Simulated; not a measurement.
Results at the PBE0-D4/def2-TZVP geometry: HOMO–LUMO gap (ωB97M-V/def2-TZVPP) 11.29 eV; LUMO energy (B3LYP/def2-TZVPP) -0.23 eV; HOMO energy (PBE/def2-TZVPP) -5.92 eV.

Which molecule gave them?
A. `FC1NC[SiH2]1`
B. `O=C[SiH](O)CF`
C. `C=C(F)[SiH2]N`
D. `OC[BH][AlH2]`

A. The others give `C=C(F)[SiH2]N`: 11.34, -0.62, -6.13; `OC[BH][AlH2]`: 9.46, -1.98, -6.17; `O=C[SiH](O)CF`: 10.07, -2.17, -5.88.

B3LYP here is the variant with VWN-RPA as its local correlation; programs differ in this.

Wall-clock time of a run on species here: PBE0-D4/def2-TZVP vibrational analysis, 2.5 min. It ran on 2 threads of Arm Neoverse V2. Shared host; development build.
